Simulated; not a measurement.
The inner images of a band of C$_{2}$H$_{8}$AlN (12 atoms, charge 0, multiplicity 1) are given out of order.

Computed with RKS r2SCAN/STO-3G.

Initial state:

```xyz
12
Properties=species:S:1:pos:R:3
C -1.386 1.710 -0.202
Al -0.726 -0.076 -0.040
C 1.171 -0.406 0.109
N 1.687 -1.854 0.231
H -1.975 1.840 -1.118
H -2.057 1.967 0.628
H -0.595 2.468 -0.219
H -1.670 -1.246 -0.025
H 1.707 0.025 -0.757
H 1.588 0.129 0.983
H 1.222 -2.354 -0.588
H 1.110 -2.258 1.032
```

Final state:

```xyz
12
Properties=species:S:1:pos:R:3
C -1.353 1.243 -0.464
Al -0.679 -0.322 0.411
C 1.140 -0.326 0.952
N 0.914 -0.966 -0.474
H -2.011 1.000 -1.308
H -1.945 1.871 0.213
H -0.556 1.883 -0.861
H -1.546 -1.466 0.842
H 1.826 0.526 0.846
H 1.596 -1.082 1.606
H 1.243 -1.962 -0.512
H 1.447 -0.453 -1.218
```

Put them in order from the first end to the last, with their energies above the first end.
A.
```xyz
12
Properties=species:S:1:pos:R:3
C -0.676 1.410 -1.192
Al -0.764 -0.049 0.048
C 0.643 -0.262 1.302
N 0.681 -1.357 0.172
H -0.824 1.121 -2.239
H -1.476 2.126 -0.963
H 0.261 1.976 -1.146
H -2.020 -0.846 0.231
H 1.553 0.344 1.183
H 0.645 -0.734 2.294
H 0.414 -2.286 0.582
H 1.639 -1.498 -0.237
```
B.
```xyz
12
Properties=species:S:1:pos:R:3
C -1.385 1.699 -0.304
Al -0.737 -0.080 -0.045
C 1.156 -0.401 0.149
N 1.680 -1.852 0.197
H -1.774 1.832 -1.321
H -2.216 1.936 0.371
H -0.619 2.467 -0.155
H -1.675 -1.255 -0.052
H 1.688 0.082 -0.693
H 1.563 0.097 1.047
H 0.954 -2.414 -0.344
H 1.443 -2.166 1.185
```
C.
```xyz
12
Properties=species:S:1:pos:R:3
C -1.174 1.750 -0.767
Al -0.816 -0.009 -0.114
C 0.931 -0.468 0.559
N 1.277 -1.894 0.118
H -1.467 1.734 -1.824
H -2.008 2.217 -0.229
H -0.319 2.429 -0.684
H -1.900 -1.049 -0.089
H 1.707 0.184 0.123
H 1.015 -0.336 1.658
H 0.626 -2.506 0.696
H 2.207 -2.108 0.588
```
D.
```xyz
12
Properties=species:S:1:pos:R:3
C -1.027 1.688 -0.946
Al -0.825 0.044 0.006
C 0.841 -0.433 0.831
N 1.125 -1.742 0.075
H -1.258 1.520 -2.006
H -1.859 2.280 -0.546
H -0.136 2.324 -0.911
H -1.958 -0.938 0.086
H 1.652 0.262 0.563
H 0.876 -0.555 1.931
H 0.541 -2.466 0.587
H 2.104 -2.040 0.363
```
E.
```xyz
12
Properties=species:S:1:pos:R:3
C -0.837 1.550 -1.089
Al -0.706 -0.062 -0.045
C 0.759 -0.313 1.119
N 0.818 -1.524 0.146
H -1.045 1.400 -2.154
H -1.680 2.146 -0.707
H 0.042 2.202 -1.021
H -1.907 -0.954 0.070
H 1.634 0.303 0.868
H 0.808 -0.611 2.173
H 0.372 -2.339 0.646
H 1.819 -1.854 0.029
```
F.
```xyz
12
Properties=species:S:1:pos:R:3
C -1.287 1.740 -0.590
Al -0.756 -0.056 -0.219
C 1.043 -0.447 0.338
N 1.391 -1.930 0.174
H -1.603 1.859 -1.634
H -2.149 2.037 0.021
H -0.497 2.476 -0.410
H -1.751 -1.181 -0.271
H 1.781 0.114 -0.264
H 1.202 -0.097 1.380
H 0.568 -2.449 0.599
H 2.135 -2.122 0.909
```
G.
```xyz
12
Properties=species:S:1:pos:R:3
C -1.354 1.707 -0.447
Al -0.737 -0.071 -0.128
C 1.123 -0.410 0.230
N 1.589 -1.883 0.188
H -1.712 1.826 -1.478
H -2.202 1.967 0.199
H -0.584 2.470 -0.289
H -1.678 -1.244 -0.163
H 1.745 0.132 -0.510
H 1.421 0.025 1.201
H 0.701 -2.447 0.023
H 1.766 -2.126 1.207
```

B (+0.027 eV), G (+0.072 eV), F (-0.038 eV), C (-0.083 eV), D (-0.086 eV), E (-0.395 eV), A (-0.742 eV).

The run took 4.9 min on 1 thread of Intel(R) Xeon(R) Processor @ 2.70GHz, with other jobs on the host, peak memory 0.13 GiB.
